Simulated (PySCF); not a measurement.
# Polarisability and C₆ of Rn (radon, neutral)

[Rn], closed-shell 1S. Calculation: PySCF 2.14, in aug-cc-pwCVQZ-PP with ECP60MDF (10s10p8d6f4g1h, 169 functions); scalar relativity through the core potential. Coupled (time-dependent) response in atomic units; α is the mean over directions.

```tsv
method	mean α (bohr³)	C₆ (like pair)	S(−4)
M06-2X	32.02	380.5	177.3
```

S(−4) is the Cauchy moment in α(ω) = α(0) + S(−4) ω² + …

Reference α: 35 ± 2 bohr³ (recommended; Schwerdtfeger and Nagle, table of static dipole polarizabilities (2023 update)). Published C₆: 408.0 (Gould and Bucko (2016)).

α(iu) at M06-2X:

```csv
u (hartree),α(iu) (bohr³)
0,32.02
0.0500,31.58
0.100,30.37
0.200,26.53
0.300,22.25
0.500,15.35
0.750,10.14
1.00,7.192
1.50,4.271
2.00,2.911
3.00,1.658
5.00,0.7622
```

A single London oscillator, α(iu) = α/(1 + u²/ω²), gives C₆ = (3/4) ω α². Matching the computed C₆ needs ω = 4 × 380.5 / (3 × 32.02²) = 0.495 hartree.

Energies and moments cover only the electrons outside the core potential. Spin-orbit coupling, which splits the p, d and f shells strongly at this Z, is absent.

Cost: the PySCF run behind this took 1.8 min of wall time on 2 threads of Arm Neoverse V1. The host was shared with other jobs, which can slow a run. Work shared with other runs, such as the integrals, isn't counted.
